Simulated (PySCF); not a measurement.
C4H7NSi, SMILES CC1=CN=C[SiH2]1. Atoms are numbered in the order given.

```xyz
13

C     -0.0151     2.3661     0.0000
C     -0.1297     0.8729     0.0000
C     -1.2964     0.1869     0.0000
N     -1.3178    -1.2422     0.0000
C     -0.1520    -1.7866     0.0000
Si     1.2088    -0.4506     0.0000
H      0.5393     2.7274    -0.8833
H     -1.0050     2.8504     0.0000
H      0.5393     2.7274     0.8833
H     -2.2824     0.6661     0.0000
H     -0.0829    -2.8832     0.0000
H      2.0760    -0.4603     1.2138
H      2.0760    -0.4603    -1.2138
```
Charge 0, spin multiplicity 1.

The structure is a stationary point at B3LYP-D3(BJ)/def2-SVP. This is a generated structure with no PubChem entry under its InChIKey; it may be hypothetical.

The numbers are results of PBE/def2-TZVP (PySCF), not measurements.

ESP charges are fitted to the potential on shells at 1.4 to 2.0 van der Waals radii. Atomic charges (e):

| atom | meta-Löwdin | ESP fit | Löwdin | IAO |
|---|---|---|---|---|
| C1 | -0.34 | -0.77 | -0.29 | [?] |
| C2 | -0.21 | 0.17 | -0.27 | [?] |
| C3 | -0.04 | 0.10 | -0.21 | -0.06 |
| N4 | -0.21 | -0.46 | 0.13 | [?] |
| C5 | -0.19 | 0.12 | -0.31 | -0.24 |
| Si6 | 0.49 | 0.08 | 0.33 | 0.64 |
| H7 | 0.13 | 0.22 | 0.13 | 0.16 |
| H8 | 0.12 | 0.19 | 0.13 | 0.15 |
| H9 | 0.13 | 0.22 | 0.13 | 0.16 |
| H10 | 0.12 | 0.09 | 0.13 | 0.15 |
| H11 | 0.13 | 0.08 | 0.12 | [?] |
| H12 | -0.06 | -0.02 | -0.01 | [?] |
| H13 | -0.06 | -0.02 | -0.01 | [?] |

### Question
Complete the blanks. (The exact figures need the calculation; the answer reports its results.)

### Answer

- C1, IAO: -0.42
- C2, IAO: -0.26
- N4, IAO: -0.24
- H11, IAO: 0.16
- H12, IAO: -0.09
- H13, IAO: -0.09

### Question
Give the Mayer and Wiberg (Löwdin basis) orders of the bonds. (Estimate from the structure and the level; the computed values follow.)

### Answer

```tsv
bond	Mayer	Wiberg
C1–C2	0.94	1.30
C2–C3	1.75	1.87
C3–N4	1.14	1.39
N4–C5	1.85	2.21
C2–Si6	1.00	1.03
C5–Si6	0.98	1.08
C1–H7	0.95	0.89
C1–H8	0.97	0.89
C1–H9	0.95	0.89
C3–H10	0.96	0.84
C5–H11	0.93	0.89
Si6–H12	0.91	0.91
Si6–H13	0.91	0.91
```
